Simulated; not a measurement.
The numbers below are computed, except where a source is named.
All-electron atom: Hs6+ in [Rn] 5f14 6d1 7d1 (not the ground configuration). Level of theory: scalar-relativistic Kohn-Sham, LDA (Slater exchange, Perdew-Wang correlation), spin-polarised, spherical densities, finite nucleus; open shells are filled with parallel spins first (spin-orbit coupling, left out, can overturn this in heavy ions); Fermi nuclear charge, rms radius 5.97 fm (estimated from 0.836 A^(1/3) + 0.57 fm) (a radial shooting solver on a logarithmic mesh with Libxc functionals).

Local quantities along the radius. ELF = 1/(1 + alpha^2) is the electron localisation function; alpha = (tau - tau_W)/tau_unif compares the Pauli kinetic energy density with that of the uniform gas (summed over spins); r v_xc is r times the local exchange-correlation potential of spin up (hartree bohr); 4 pi r^2 rho is in e/bohr; s = |grad rho|/(2 (3 pi^2)^(1/3) rho^(4/3)) is the reduced gradient. tau is taken from the large components.

r (bohr),ELF,alpha,r v_xc,4 pi r^2 rho,s
0.001414,0.999,0.02483,-0.2020,76.40,0.8430
0.001932,0.999,0.03435,-0.2455,100.3,0.7729
0.00266,0.997,0.05166,-0.2954,126.8,0.7323
0.003663,0.993,0.08572,-0.3482,150.6,0.7222
0.005005,0.976,0.1578,-0.3984,165.0,0.7399
0.006892,0.899,0.3346,-0.4435,164.9,0.7747
0.009416,0.648,0.7369,-0.4792,152.1,0.7750
0.01297,0.363,1.325,-0.5209,141.4,0.6205
0.01786,0.398,1.230,-0.6007,157.1,0.3567
0.0244,0.656,0.7243,-0.7215,198.9,0.2896
0.0336,0.748,0.5803,-0.8352,223.5,0.3931
0.0459,0.526,0.9494,-0.8884,195.9,0.4784
0.06321,0.361,1.331,-0.9610,179.0,0.2783
0.08704,0.646,0.7395,-1.142,217.2,0.2236
0.1189,0.606,0.8055,-1.227,195.9,0.4027
0.1638,0.339,1.397,-1.249,148.2,0.2585
0.2255,0.673,0.6977,-1.459,170.4,0.2227
0.3081,0.556,0.8931,-1.431,115.5,0.4962
0.4243,0.335,1.409,-1.335,66.23,0.2784
0.5796,0.645,0.7422,-1.486,65.60,0.2949
0.7982,0.505,0.9910,-1.430,41.05,0.4675
1.099,0.513,0.9743,-1.306,20.92,0.5753
1.502,0.498,1.004,-1.098,7.843,1.022
2.068,0.058,4.039,-0.7490,1.385,2.153
2.848,0.040,4.875,-0.6633,0.5164,0.6740
3.891,0.096,3.062,-0.6546,0.3384,1.904
5.358,0.011,9.461,-0.3865,0.04315,7.048
7.32,0.000,113.4,-0.1230,0.0007592,39.56

On this mesh the ELF has minima near r = 0.015, 0.063, 0.16, 0.36, 0.94, 2.4 bohr, which separate the shells, and maxima near 0.034 (0.75), 0.10 (0.70), 0.26 (0.70), 0.58 (0.64), 1.3 (0.55).

Cost: the calculation behind this took 0.34 s of wall time on one thread (processor not recorded).
